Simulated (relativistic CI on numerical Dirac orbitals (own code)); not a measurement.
Rg III: what numerical and physical settings do to a radial Dirac CI calculation

Reference input:

```
atom Rg  Z=111  charge=2  electrons=109
nucleus A=282  rms_radius_fm=6.0522
hamiltonian dirac-coulomb  breit=on  qed=on  c_scale=1
orbitals kli  potential=per-configuration
slater_scale 1
correlation none
mixing on
grid step=0.0125 r_max=107.9
scf mixing=0.4 start=green max_iterations=150 tolerance=2e-08 node_fill=0.05
configurations
  [Rn] 5f14 6d7 7s2
  [Rn] 5f14 6d8 7s
  [Rn] 5f14 6d9
end
```

Computed lowest total energy -46037.75024 Ha, first excitation 1970.4 cm⁻¹, 41 SCF steps. Runs with settings changed; * marks those that are bad on purpose:

```
                             Changed    Outcome   Lowest level    ΔE (Ha)  First excitation (cm⁻¹)  SCF steps                                                             Message
            nuclear radius 6.6574 fm  converged  6d8 7s 4F_9/2       16.6                   1960.4         41                                                                    
                      grid step 0.03  converged  6d8 7s 4F_9/2   0.000759                   1970.4         39                                                                    
      end of the grid at 161.85 bohr  converged  6d8 7s 4F_9/2   2.18e-11                   1970.4         41                                                                    
                 SCF tolerance 1e-05  converged  6d8 7s 4F_9/2  -2.46e-06                   1970.8         31                                                                    
configuration list: extra electron *    refused                                                             0   configuration [Rn] 5f14 6d9 8s has 110 electrons, the ion has 109
                          charge 4 *    refused                                                             0  configuration [Rn] 5f14 6d7 7s2 has 109 electrons, the ion has 107
```

With so few configurations and no correlation the model can put configurations in the wrong order.
